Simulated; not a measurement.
Compare A (`CB[SiH2]O`) with its isomer B (`CB(O)[SiH3]`).

Isolated molecules relaxed with PBE0-D4/def2-TZVP; ΔE leaves out vibrations. CCSD(T)/CBS adds triple-zeta CCSD(T) − MP2 to the extrapolated MP2 energy (def2 sets, frozen cores). DFT in def2-TZVPP. Each species was taken in one conformer, which may not be the lowest.

A:

Z-matrix (Å, degrees):
```
C
B 1 1.552
H 1 1.092 2 116.0
H 1 1.105 2 103.8 3 -116.7
H 1 1.093 2 114.3 3 129.6
Si 2 2.014 1 125.0 3 20.2
H 2 1.203 1 118.3 3 -163.6
O 6 1.660 2 115.5 1 -7.6
H 6 1.498 2 108.2 1 116.8
H 6 1.489 2 110.2 1 -126.1
H 8 0.957 6 117.3 2 58.9
```

B:

```xyz
11

C     0.1676   -1.6062    0.3631
B    -0.3757   -0.2888   -0.2802
O    -1.4142   -0.3924   -1.1503
Si    0.4287    1.5398    0.1544
H     1.2315   -1.7351    0.1340
H     0.1097   -1.5529    1.4561
H    -0.3725   -2.4946    0.0269
H    -1.7052    0.4476   -1.5140
H    -0.2730    2.6339   -0.5842
H     1.8714    1.6020   -0.2159
H     0.3319    1.8468    1.6100
```

(1) Which isomer does CCSD(T)/CBS put lower? Give the gap. (Estimate.)

(2) Give E(B) − E(A) in kcal/mol with CCSD(T)/def2-SVP, CCSD/def2-TZVPP, ωB97M-V, PBE0-D4, r2SCAN-D4, CCSD(T)/def2-TZVPP, MP2/def2-TZVPP. (Estimate.)

(3) Does the order hold for the free energy at 298.15 K (harmonic terms from PBE0-D4)? (Estimate.)

Largest T1 diagnostic: 0.013.

## Answers

(1) The program gave: B, by 15.1 kcal/mol.

(2) The program gave: CCSD(T)/def2-SVP -24.0, CCSD/def2-TZVPP -15.3, ωB97M-V -15.9, PBE0-D4 -16.9, r2SCAN-D4 -16.3, CCSD(T)/def2-TZVPP -16.1, MP2/def2-TZVPP -15.4. None reverses the order clearly.

(3) Computed: Yes: G(B) − G(A) = -14.4 kcal/mol, for one conformer each. Modes under 60 cm⁻¹, often nearly free rotors, make the harmonic entropy too high.

At CCSD(T), def2-SVP lies −8.9 kcal/mol from the extrapolated value and def2-TZVPP −0.9 kcal/mol. In def2-TZVPP, CCSD(T) changes the Hartree–Fock value by −3.7 kcal/mol (the triples alone add −0.8 kcal/mol) and MP2 changes it by −3.0 kcal/mol.

Wall-clock times of runs on species here (11 atoms): PBE0-D4/def2-TZVPP single point (2 runs), 3.1 to 3.8 s each; CCSD(T)/def2-SVP single point (2 runs), 3.5 to 5.5 s each; B97M-V/def2-TZVPP single point (2 runs), 11 s each; wB97M-V/def2-TZVPP single point (2 runs), 13 to 16 s each; PBE0-D4/def2-TZVP vibrational analysis (2 runs), 2.7 to 3.1 min each; CCSD(T)/def2-TZVPP single point (2 runs), 4.9 to 6.2 min each. They ran on 2 threads of Arm Neoverse V2 or Intel Xeon Platinum 8259CL. The hosts were shared with other jobs. The program was a development build.
